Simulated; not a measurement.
Ionisation ladder of antimony, from Sb to Sb21+. Each ion is in the ground configuration listed by NIST, and IE = E(next ion) - E(this ion). All-electron calculation, scalar-relativistic Kohn-Sham, exchange-only LDA, spin-polarised, spherical densities, point nucleus; open shells are filled with parallel spins first (spin-orbit coupling, left out, can overturn this in heavy ions). Program: a radial shooting solver on a logarithmic mesh with Libxc functionals.

species      configuration  E (hartree)  IE, Delta-SCF (eV)  IE, NIST (eV)       kind  error (eV)
Sb       [Kr] 4d10 5s2 5p3  -6471.15978               8.248          8.608       exp.      -0.360
Sb+      [Kr] 4d10 5s2 5p2  -6470.85665              15.737          16.63       exp.      -0.889
Sb2+     [Kr] 4d10 5s2 5p1  -6470.27832              23.856         25.324       exp.      -1.467
Sb3+         [Kr] 4d10 5s2  -6469.40161              42.972          43.80       exp.      -0.832
Sb4+         [Kr] 4d10 5s1  -6467.82243              54.967           55.0  semi-emp.      -0.033
Sb5+             [Kr] 4d10  -6465.80245              97.798          99.51       exp.      -1.712
Sb6+              [Kr] 4d9  -6462.20846              118.11            117     theory        +1.1
Sb7+              [Kr] 4d8  -6457.86815              139.24            139     theory        +0.2
Sb8+              [Kr] 4d7  -6452.75117              161.11            162     theory        -0.9
Sb9+              [Kr] 4d6  -6446.83032              183.64            185     theory        -1.4
Sb10+             [Kr] 4d5  -6440.08175              214.00            214     theory        0.0
Sb11+             [Kr] 4d4  -6432.21732              238.69            238     theory        +0.7
Sb12+             [Kr] 4d3  -6423.44561              264.02            265     theory        -1.0
Sb13+             [Kr] 4d2  -6413.74320              289.93            292     theory        -2.1
Sb14+             [Kr] 4d1  -6403.08838              316.38            317     theory        -0.6
Sb15+                 [Kr]  -6391.46158              421.74            420     theory        +1.7
Sb16+    [Ar] 3d10 4s2 4p5  -6375.96291              450.27            447     theory        +3.3
Sb17+    [Ar] 3d10 4s2 4p4  -6359.41571              478.66            479     theory        -0.3
Sb18+    [Ar] 3d10 4s2 4p3  -6341.82516              516.20            510     theory        +6.2
Sb19+    [Ar] 3d10 4s2 4p2  -6322.85501              546.35            552     theory        -5.7
Sb20+    [Ar] 3d10 4s2 4p1  -6302.77719              576.32            584     theory        -7.7
Sb21+        [Ar] 3d10 4s2  -6281.59765              660.44            657     theory        +3.4

Reference values: NIST Atomic Spectra Database (exp. = measured, semi-emp. = semi-empirical, theory = theoretical value adopted there). Errors are taken from the NIST values before rounding. The ionisation energy per charge of the ion left behind rises most, in proportion, at Sb5+ ([Kr] 4d10), from 10.993 to 16.300 eV. Against the entries that are not theoretical the mean signed error is -3.2 % and the largest -5.8 %. Open shells are spherical and high-spin; term and fine-structure splittings are not resolved. Spin-orbit splitting is averaged out at the scalar-relativistic level.

Time and hardware: 23 timed runs behind this needed 0.14 to 3.8 s of wall time each (median 0.2 s), on one thread (processor not recorded).
